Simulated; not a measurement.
# One arrangement of a pair

The pair of C2H4O2 (SMILES CC(=O)O, atoms 1–8) and C4H10 (SMILES CC(C)C, atoms 9–22), both closed shells, in one local arrangement (a lower one may exist), relaxed at PBE0-D4/def2-TZVP:

```csv
atom,x (Å),y (Å),z (Å)
C1,0.0995,1.0635,-2.8027
C2,0.0946,-0.3904,-2.4569
O3,1.0656,-1.0744,-2.2791
O4,-1.1563,-0.8722,-2.3447
H5,-0.5453,1.2519,-3.6621
H6,-0.3023,1.6322,-1.9609
H7,1.1164,1.3863,-3.0090
H8,-1.0725,-1.8027,-2.0930
C9,-0.9139,0.4891,2.3899
C10,-0.1778,0.0032,1.1500
C11,0.0167,-1.5058,1.1849
C12,1.1559,0.7186,0.9897
H13,-1.0826,1.5688,2.3572
H14,-1.8859,-0.0002,2.4949
H15,-0.3331,0.2713,3.2922
H16,-0.8014,0.2411,0.2783
H17,0.6144,-1.7957,2.0553
H18,0.5401,-1.8592,0.2929
H19,-0.9413,-2.0288,1.2554
H20,1.6837,0.3821,0.0941
H21,1.8032,0.5193,1.8500
H22,1.0224,1.8022,0.9234
```

Computed with an electronic-structure code (basis: def2-TZVPPD, with def2-QZVPPD for the basis limit); correlated methods freeze the cores. B3LYP uses VWN-RPA correlation. Extrapolation: Hartree–Fock as exp(−7.88 √X), correlation as X^−2.97. Interaction energies count from these two fragments, frozen as in the pair, with the counterpoise correction; negative means bound.

**Question.** What is the interaction energy by CCSD(T) at an estimated basis limit (MP2 extrapolated from triple and quadruple zeta, plus CCSD(T) − MP2 in triple zeta)? (To be estimated.)

**Answer.** The calculation gives: -10.8 kJ/mol. Hartree–Fock alone gives 4.8 kJ/mol at the basis limit, so without correlation the pair would not bind at this distance. It counts from the two fragments frozen as in the pair.

The same quantity by other methods in triple zeta, and each one's difference from that estimate:
```
   method  E_int (kJ/mol)  difference
   PBE-D4           -10.4         0.4
revPBE-D4            -8.0         2.8
  BLYP-D4            -8.5         2.3
r2SCAN-D4           -10.5         0.3
   B97M-V           -10.6         0.2
  PBE0-D4           -10.1         0.8
 B3LYP-D4            -9.6         1.2
 HSE06-D4            -9.9         0.9
  wB97X-V           -11.2        -0.4
  wB97M-V           -10.8         0.0
   B2PLYP            -2.4         8.4
       HF             4.9        15.7
      MP2           -10.1         0.7
     CCSD            -7.4         3.4
  CCSD(T)            -9.7         1.1
```
Differences are method less estimate.

**Question.** Which atoms make the shortest contact between the fragments?

**Answer.** H6 and H16, 2.68 Å apart.

Basis-set superposition shift (counterpoise-corrected less uncorrected): CCSD(T) 4.3; MP2 4.3; HF 0.3; PBE0-D4 0.4; wB97M-V 0.4 kJ/mol.

T1 diagnostic: at most 0.015.

For scale, one of the runs: CCSD(T)/def2-TZVPPD, 540 basis functions (an equivalent command: `dft run in.yaml --threads 4 --backend cuda`). Hardware: 4 CPU threads and a share of one NVIDIA H100, shared host. Wall time 120 s; peak host memory 3.4 GiB.
